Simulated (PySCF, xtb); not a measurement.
CH9NO2Si2, SMILES O[SiH](O)CN[SiH3]. Other conformers were not sampled.

Harmonic wavenumbers (cm⁻¹) from GFN2-xTB (xtb) at its own minimum, in rising order: 36, 52, 99, 146, 179, 235, 258, 280, 299, 331, 495, 565, 604, 681, 707, 734, 752, 788, 798, 810, 828, 831, 868, 901, 943, 1140, 1143, 1271, 1373, 1484, 2169, 2227, 2240, 2260, 2898, 2983, 3450, 3665, 3686.

Task: What does PBE-D3(BJ)/def2-SVP in PySCF 2.14.0 give at its own minimum? (Estimate from the structure and the level; the computed values follow.)

Result: 42, 63, 120, 186, 209, 240, 249, 324, 338, 456, 615, 639, 659, 678, 693, 763, 789, 822, 843, 875, 879, 921, 938, 944, 1017, 1075, 1141, 1208, 1342, 1397, 2116, 2167, 2171, 2181, 2936, 3006, 3474, 3512, 3764. Paired by order, the mean absolute difference is 50 cm⁻¹ and the zero-point energies are 64.6 and 65.5 kcal/mol.
